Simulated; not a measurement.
The numbers below are computed, except where a source is named.
All-electron atom: neutral fermium in [Rn] 5f12 7s2. Level of theory: scalar-relativistic Kohn-Sham, PBEsol, spin-polarised, spherical densities, finite nucleus; open shells are filled with parallel spins first (spin-orbit coupling, left out, can overturn this in heavy ions); Fermi nuclear charge, rms radius 5.89 fm (estimated from 0.836 A^(1/3) + 0.57 fm); hard spherical wall at 8 bohr (a radial shooting solver on a logarithmic mesh with Libxc functionals).

Normalised radial functions P(r) = r R(r), r in bohr:

r           6p up
0.002705   0.0141
0.004302   0.0282
0.006843   0.0542
0.0108     0.0958
0.01717    0.1486
0.02709    0.1738
0.04309    0.0903
0.06852   -0.1317
0.1081    -0.2238
0.1719     0.1342
0.2713     0.2827
0.4315    -0.3530
0.6862    -0.2145
1.083      0.7429
1.722      0.8248
2.739      0.3078
4.321      0.0445
6.872      0.0015

6p up: eigenvalue -24.854 eV, 4 radial nodes at r = 0.0532, 0.151, 0.342, 0.760 bohr, <r> = 1.61 bohr, 90 % of the charge inside 2.34 bohr.

Timing: the calculation behind this took 0.35 s (wall time) on one thread (processor not recorded).
